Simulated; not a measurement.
Program: an electronic-structure code.

input.yaml

```yaml
accuracy: low
crystal:
  lattice:
    - [6.78532, 0.0, 0.0]
    - [0.0, 6.78532, 0.0]
    - [0.0, 0.0, 6.78532]
  atoms:
    - { symbol: O, position: [-0.05531944, 0.92166531, 0.58280749] }
    - { symbol: H, position: [-0.040324, 0.89567434, 0.72735416] }
    - { symbol: H, position: [-0.19831415, 0.91439727, 0.54089903] }
    - { symbol: O, position: [0.14746487, 0.40113594, 0.308517] }
    - { symbol: H, position: [0.10828318, 0.31479998, 0.41157448] }
    - { symbol: H, position: [0.29075926, 0.41303204, 0.33295145] }
    - { symbol: O, position: [0.1993236, -0.06479855, 0.29694555] }
    - { symbol: H, position: [0.33704004, -0.09627947, 0.21573742] }
    - { symbol: H, position: [0.15380979, -0.08638114, 0.44163223] }
    - { symbol: O, position: [0.43003606, 1.10139523, 0.60921112] }
    - { symbol: H, position: [0.33885978, 1.09837905, 0.49292323] }
    - { symbol: H, position: [0.51108223, 1.23470953, 0.6175072] }
    - { symbol: O, position: [0.47662548, 0.95841198, -0.02876317] }
    - { symbol: H, position: [0.5923808, 1.04394832, -0.09026957] }
    - { symbol: H, position: [0.45703639, 0.90914579, -0.1715327] }
    - { symbol: O, position: [0.80566371, 0.2097084, 1.01240501] }
    - { symbol: H, position: [0.76246886, 0.33680013, 1.01452341] }
    - { symbol: H, position: [0.88881096, 0.22975033, 0.9047319] }
    - { symbol: O, position: [0.64552869, 0.79556988, 0.36124715] }
    - { symbol: H, position: [0.59989002, 0.93153096, 0.36401515] }
    - { symbol: H, position: [0.58480356, 0.69684368, 0.49218815] }
    - { symbol: O, position: [0.02281719, -0.04546598, 0.95621584] }
    - { symbol: H, position: [0.01681048, -0.05676677, 1.10466146] }
    - { symbol: H, position: [0.16282669, -0.00259958, 0.9575468] }
    - { symbol: Li, position: [-0.07160101, 0.74303122, 0.3751114] }
    - { symbol: Cl, position: [0.53529845, 0.58231692, 0.68513373] }
basis:
  ecutwfc: 420.0
kpoints:
  mp_grid: { grid: [1, 1, 1] }
hamiltonian:
  xc: lda
scf:
  occupations: { method: fermi_dirac, width: 0.02 }
  lower_state_search: "off"
  max_iter: 50
md:
  timestep: 0.5
  n_steps: 25
  ensemble: nvt_langevin
  temperature: 1500.0
  initial_velocities: maxwell_boltzmann
  seed: 17585
  friction: 0.02
  temperature_schedule: [{ n_steps: 500, end_temperature: 100.0 }]
```

Launched with:

```bash
$ dft run input.yaml --threads 1 --pin off --max-ram 3072MiB --backend cpu --events-out ev --progress --plain --runs-dir out
```

Does this input run?

The input was rejected before any iteration.

```
Error: invalid value for `md.temperature_schedule`: takes 500 steps (the sum of its n_steps), more than the run's md.n_steps: 25 — raise that, or shorten the schedule
```

The LDA dynamics run behind this (26 atoms in its input) lasted 0.17 s of wall time on one thread of Arm Neoverse N1, with a peak memory of 0.096 GiB. The host was shared, so the time is rough. The program was a development build.
